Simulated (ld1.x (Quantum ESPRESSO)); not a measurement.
## Pseudopotential generation for Ba (Z = 56): TM, PBE, scalar-relativistic.

ld1.x (Quantum ESPRESSO) 7.5 input, shortened:

```
&input
   title='Ba', zed=56., rel=1, dft='PBE', iswitch=3,
   config='[Xe] 5d0 6s2 6p0'
 /
 &inputp
   pseudotype=2, tm=.true., lloc=2,
   nlcc=.true.
 /
3
6S  1  0   2.00   0.00  4.05  4.05  0.0
6P  2  1   0.00   0.00  4.05  4.05  0.0
5D  3  2   0.00   0.00  2.50  2.50  0.0
 &test
   configts(1)='5d0 6s2 6p0'
 /
```

All-electron outer shells of the reference configuration (PBE, scalar-relativistic, ld1.x):

```tsv
shell	level (eV)	outermost node (bohr)	outermost maximum (bohr)
5s	-33.67	0.80	1.47
5p	-18.74	0.86	1.67
6s	-3.23	1.97	4.16
5d	-2.02	1.00	2.49
6p	-1.24	2.36	5.40
```

Calculated quality:

```
Cutoffs needed      : 6 Ry and 6 Ry (the cutoffs (Ry, on a coarse ladder) from which the occupation-weighted sum of valence levels, in a spherical-Bessel basis at the reference potential, stays within 10 and 1 mRy of its value at 400 Ry)
Ghost test          : ghost states, extra bound levels that the all-electron valence spectrum of the same l lacks: s at -14.9 eV, p at -1.06 eV; a true bound ghost makes a file unfit for plane-wave use (spherical-Bessel basis up to 400 Ry, 20 bohr box)
Configuration tests : 2 of 7 tests not solved or not reliable; not counted: 5d0 6s1 6p1 (solver errors, printed error -7.0 eV); 5d0 6s0 6p1 (solver errors, printed error -1.9 eV)
```

Generation and tests took about 1.5 s on one core of a shared server CPU.
